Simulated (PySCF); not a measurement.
Constitutional and geometric isomers with formula CH3B3. Isolated molecules, 0 K electronic values unless said otherwise. One relaxed conformer stands for each flexible species; it need not be the lowest. Strings in code marks are SMILES.

The S1 excitation (TDA) from two functionals at the same geometries (PBE0-D3(BJ)/def2-TZVP), both in PySCF: PBE-D3(BJ)/def2-TZVP and PBE0-D3(BJ)/def2-TZVP. Excitations are Tamm–Dancoff values on a coarser integration grid. The basis has no diffuse functions, so Rydberg states are missing or too high.

```csv
species,PBE-D3(BJ)/def2-TZVP (eV)
`B=C=BB`,2.33
`B1B2BC21`,3.98
`B12B(B1)C2`,0.81
`B=BB=C`,0.45
`BB1B=C1`,3.05
`BC1=BB1`,3.46
`CB1B=B1`,1.54
```

Q: What does PBE0-D3(BJ)/def2-TZVP give for each?

A: 
- `B=C=BB`: 2.56
- `B1B2BC21`: 4.29
- `B12B(B1)C2`: 0.75
- `B=BB=C`: 0.35
- `BB1B=C1`: 3.28
- `BC1=BB1`: 3.87
- `CB1B=B1`: 1.38
Over these rows, drawn at random from the members with no instability flagged (it was tested for open shells, ions and some series alone), PBE minus PBE0-D3(BJ): mean -0.12 eV, from -0.42 eV to +0.15 eV.
